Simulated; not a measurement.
Reactions of `[BH2][GaH2]`.

Gas-phase electronic energies from the program, PBE0-D4/def2-TZVP geometries. CCSD(T)/CBS is the MP2 limit (def2-TZVPP, def2-QZVPP) plus CCSD(T) − MP2 in def2-TZVPP, frozen cores. This one scheme is used for every species. Functionals use def2-TZVPP. B3LYP here is the variant with VWN-RPA as its local correlation; programs differ in this. For Ga, Ge, Se outer-core shells are correlated without core-valence functions, which leaves a few kJ/mol of doubt a bond. Scalar relativity is left out up to krypton. Each species was taken in one conformer, which may not be the lowest. Close contacts that the SMILES don't draw, and that count in the energies: Ga···O 2.10 Å in `[CH3][Al]([OH])[Se][GaH2]`; Ga···O 2.24 Å in `O[SiH2][CH2][GaH2]`; O···B 1.75 Å in `BC(C)=O`.

```csv
reaction,B97M-V (kJ/mol),B3LYP-D4 (kJ/mol),PBE0-D4 (kJ/mol),ωB97X-V (kJ/mol),CCSD(T)/CBS(def2) (kJ/mol)
`[BH2][GaH2]` + H₂S → `BS` + `[GaH3]`,-121,-113,-114,-112,-108
`[BH2][GaH2]` + `NCS` → `BSCN` + `[GaH3]`,-130,-122,-122,-120,-116
`[BH2][GaH2]` + H–F → `[F][GaH2]` + BH₃,-112,-114,-98,-116,-103
`[BH2][GaH2]` + `[OH][GeH2][CH2]Cl` → `O[BH][GaH2]` + `Cl[CH2][GeH3]`,-107,-109,-111,-104,-104
`[BH2][GaH2]` + `B1CN1` → `[GaH2][N]1BC1` + BH₃,-73,-79,-67,-77,-79
`[BH2][GaH2]` + `[CH3][Al]([OH])[SeH]` → `[CH3][Al]([OH])[Se][GaH2]` + BH₃,-154,-155,-159,-160,-164
`[BH2][GaH2]` + ethanol → `CC[O][GaH2]` + BH₃,-69,-76,-61,-73,-73
`[BH2][GaH2]` + `C[NH][GeH3]` → `B[N](C)[GeH3]` + `[GaH3]`,-173,-172,-167,-169,-167
`[BH2][GaH2]` + `CC[SiH2]O` → `O[SiH2][CH2][GaH2]` + `BC`,-103,-96,-98,-98,-101
`[BH2][GaH2]` + acetaldehyde → `BC(C)=O` + `[GaH3]`,-24,-14,-20,-18,-11
```

Largest T1 diagnostic: 0.017, for `BC(C)=O`.

Wall-clock times of runs on species here (2 to 12 atoms): PBE0-D4/def2-TZVPP single point (25 runs), 0.15 to 7.5 s each on 2 to 4 threads, plus one NVIDIA H100 GPU for one of the runs; PBE0-D4/def2-TZVP vibrational analysis (25 runs), 1.2 s to 3.2 min each on 2 to 4 threads, plus one NVIDIA H100 GPU for 3 of the runs. They ran on various AMD EPYC, Arm Neoverse and Intel Xeon processors (where recorded). Some hosts and some GPUs were shared, and the program was a development build.
